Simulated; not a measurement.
Species: Zn+. Configuration: [Ar] 3d10 4s1. Method: scalar-relativistic Kohn-Sham, LDA (Slater exchange, Perdew-Zunger correlation), spin-unpolarised, spherical densities, finite nucleus; Fermi nuclear charge, rms radius 3.9283 fm; computed with a radial shooting solver on a logarithmic mesh with Libxc functionals.

Unscreened Slater integrals over Kohn-Sham orbitals (hartree).

\begin{tabular}{lr}
integral & value \\ \hline
F0(4s,4s) & 0.37977 \\
F0(4s,3d) & 0.48213 \\
G2(4s,3d) & 0.056301 \\
F0(4s,3p) & 0.49265 \\
G1(4s,3p) & 0.026948 \\
F0(4s,3s) & 0.49422 \\
G0(4s,3s) & 0.019402 \\
F0(3d,3d) & 1.0491 \\
F2(3d,3d) & 0.47346 \\
F4(3d,3d) & 0.29236 \\
F0(3d,3p) & 1.1446 \\
F2(3d,3p) & 0.53111 \\
G1(3d,3p) & 0.65568 \\
G3(3d,3p) & 0.39576 \\
F0(3d,3s) & 1.1664 \\
G2(3d,3s) & 0.49481 \\
F0(3p,3p) & 1.2666 \\
F2(3p,3p) & 0.63007 \\
F0(3p,3s) & 1.2923 \\
G1(3p,3s) & 0.85294 \\
F0(3s,3s) & 1.3203 \\
\end{tabular}

Run time: the run behind this took 0.1 s of wall time on one thread (processor not recorded).
